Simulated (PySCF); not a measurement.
Vibration and rotation of AtO

TPSS constants of AtO, ²Π (doublet), unpaired electrons π ↑ (PySCF, scalar-relativistic core potentials, basis sets At aug-cc-pVDZ-PP with ECP60, O aug-cc-pVDZ; masses 209.9871 and 15.9949 u):

```
ωe           : 615.2 cm⁻¹
ωexe         : 3.12 cm⁻¹
Be           : 0.27502 cm⁻¹
αe           : 0.00180 cm⁻¹
De to At + O : 2.56 eV
```

Q: What force constant and bond length do these constants imply?

A: Reduced mass μred = 14.863 u; k = 5.8918×10⁻⁷·μred·ωe² (u, cm⁻¹, mdyn/Å) = 3.31 mdyn/Å; Re = √(16.8576/(μred·Be)) (u, cm⁻¹, Å) = 2.031 Å.

Q: Estimate the centrifugal constant D from the Kratzer relation and find the Dunham coefficient a1.

A: D = 4Be³/ωe² = 2.2e-07 cm⁻¹; a1 = −1 − αeωe/(6Be²) = -3.44.

These are scalar-relativistic numbers at best; spin–orbit coupling would shift them, the dissociation energy most. The state was picked by a PBE0 search and need not be the measured ground state.
